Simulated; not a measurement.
**Question.** Name a neutral molecule of C, F, Si and H with HOMO energy (ωB97M-V/def2-TZVPP) between -9.60 and -9.30 eV and HOMO–LUMO gap (PBE0/def2-TZVPP) between 6.95 and 7.25 eV (PBE0-D4/def2-TZVP geometry).

**Answer.** `FC1(F)C[SiH2]1` (-9.58 eV, 7.01 eV); `C/C=C(\F)[SiH3]` (-9.56 eV, 7.25 eV); `C[SiH2]C1=C(F)C1` (-9.43 eV, 7.12 eV); `F[SiH2]C1C[SiH2]1` (-9.37 eV, 7.17 eV). Other molecules can fit too; these were computed, each in one conformer that needn't be the lowest.

Wall times of runs on species here: PBE0-D4/def2-TZVP vibrational analysis (3 runs), 2.8 to 4 min each. They ran on 2 to 4 threads of Arm Neoverse V2 (where recorded). Some shared hosts; development build.
